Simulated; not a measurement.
Isolated molecules relaxed with PBE0-D4/def2-TZVP; ΔE leaves out vibrations. CBS: MP2 limit from def2 TZ/QZ plus the TZ coupled-cluster correction, frozen cores. This one scheme is used for every species. DFT in def2-TZVPP. HSE06 is defined as in plane-wave codes. Each species was taken in one conformer, which may not be the lowest.

Reaction (formal exchange of groups at the Si–N bond): `CC[SiH2]N` + SiH₄ → `CC[SiH2][SiH3]` + NH₃

```
        level  ΔE (eV)
  LDA (SPW92)     0.35
     HSE06-D4     0.33
     PBE-QIDH     0.46
HF/def2-QZVPP     0.70
```

(1) What does CCSD(T)/CBS give? (Estimate.)

Largest T1 diagnostic among the species: 0.011.

Results:

(1) The program gave: +0.47 eV. The listed levels differ from it by -0.12, -0.14, -0.01, 0.23 eV.

From PBE to PBE0 (25 % exact exchange), in def2-TZVPP and without D4, ΔE moves by +0.06 eV. Leaving LDA and LC-ωPBE aside and taking each functional with its dispersion term where it has one, the values, not all of them listed here, spread over 0.27 eV, from PBE-D4 to CAM-B3LYP-D4. LDA lies +0.05 eV from PBE without D4. In def2-TZVPP, CCSD(T) changes the Hartree–Fock value by −0.22 eV (the triples alone add −0.03 eV) and MP2 changes it by −0.15 eV.

CCSD(T)/CBS has its own doubt, a few kJ/mol and more with outer-core shells, so smaller differences from it don't rank the levels.

Wall times of runs on species here (4 to 14 atoms): LC-wPBE/def2-TZVPP single point, 0.75 s on 2 threads; PBE0-D4/def2-TZVP vibrational analysis (4 runs), 7.5 s to 3.1 min each on 2 to 4 threads. They ran on AMD EPYC 7R13 or Arm Neoverse V1 (where recorded). Some hosts were shared, and the program was a development build.
